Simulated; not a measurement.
Reactions of C$_{2}$H$_{10}$AlNSi, SMILES `C[SiH](C)[AlH][NH2]`.

Calculated with an electronic-structure code (gas phase, PBE0-D4/def2-TZVP geometries, no zero-point term in ΔE). CCSD(T)/CBS adds triple-zeta CCSD(T) − MP2 to the extrapolated MP2 energy (def2 sets, frozen cores). This one scheme is used for every species, atoms too. DFT in def2-TZVPP. Open shells (•) are unrestricted, without spin–orbit coupling. Spin–orbit coupling would lower the free atoms: a little for Al, C, Si. For Br outer-core shells are correlated without core-valence functions, so the limit isn't a true one: a few kJ/mol of doubt a bond, and 10 to 20 or more in all where bonds break to atoms. Scalar relativity is left out up to krypton. Each species was taken in one conformer, which may not be the lowest.

| reaction | ωB97X-V (kJ/mol) | CCSD(T)/CBS(def2) (kJ/mol) |
| --- | --- | --- |
| `C[SiH](C)[AlH][NH2]` → `C[Si]C` + `[NH2][AlH2]` | 235 | 225 |
| `C[SiH](C)[AlH][NH2]` → Al• + 2 C• + 10 H• + N• + Si• | 5211 | 5193 |
| `C[SiH](C)[AlH][NH2]` + HBr → `[NH2][AlH][Br]` + `C[SiH2]C` | -175 | -177 |
| `C[SiH](C)[AlH][NH2]` + `BO` → `B[O][AlH][NH2]` + `C[SiH2]C` | -142 | -143 |
| `C[SiH](C)[AlH][NH2]` + BH₃ → `B[SiH](C)C` + `[NH2][AlH2]` | 15 | 17 |

Largest T1 diagnostic: 0.018, for Al•.

Wall-clock times of runs on species here (2 to 15 atoms): PBE0-D4/def2-TZVPP single point (10 runs), 0.45 to 4.7 s each on 2 to 4 threads; PBE0-D4/def2-TZVP vibrational analysis (8 runs), 3.5 s to 1.9 min each on 2 threads. They ran on various AMD EPYC, Arm Neoverse and Intel Xeon processors (where recorded). Some hosts were shared, and the program was a development build.
